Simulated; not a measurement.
The numbers below are computed, except where a source is named.
Mg II, 11 electrons, occupied as [Ne] 3p1 (not the ground configuration). Code: a radial shooting solver on a logarithmic mesh with Libxc functionals. Model: Dirac Kohn-Sham, RPBE, spin-unpolarised, spherical densities, finite nucleus; open shells fill j = l - 1/2 first; Fermi nuclear charge, rms radius 3.057 fm.

Unscreened Slater integrals over Kohn-Sham orbitals (cm^-1). Large and small components are both included. Empty in this configuration: 3s1/2.

| integral | value |
|---|---|
| F0(3p1/2,3p1/2) | 57235 |
| F0(3p1/2,2p3/2) | 77512 |
| G2(3p1/2,2p3/2) | 3811.7 |
| F0(3p1/2,2p1/2) | 77531 |
| G0(3p1/2,2p1/2) | 4126.4 |
| F0(3p1/2,2s1/2) | 77257 |
| G1(3p1/2,2s1/2) | 3325.7 |
| F0(3p1/2,3s1/2) | 62939 |
| G1(3p1/2,3s1/2) | 40426 |
| F0(2p3/2,2p3/2) | 295690 |
| F2(2p3/2,2p3/2) | 133680 |
| F0(2p3/2,2p1/2) | 296180 |
| G2(2p3/2,2p1/2) | 133770 |
| F0(2p3/2,2s1/2) | 289850 |
| G1(2p3/2,2s1/2) | 174280 |
| F0(2p3/2,3s1/2) | 94617 |
| G1(2p3/2,3s1/2) | 5934.4 |
| F0(2p1/2,2p1/2) | 296680 |
| F0(2p1/2,2s1/2) | 290290 |
| G1(2p1/2,2s1/2) | 174370 |
| F0(2p1/2,3s1/2) | 94641 |
| G1(2p1/2,3s1/2) | 5922.2 |
| F0(2s1/2,2s1/2) | 287030 |
| F0(2s1/2,3s1/2) | 94449 |
| G0(2s1/2,3s1/2) | 4596.5 |
| F0(3s1/2,3s1/2) | 71120 |

Timing: the run behind this took 0.1 s of wall time on one thread (processor not recorded).
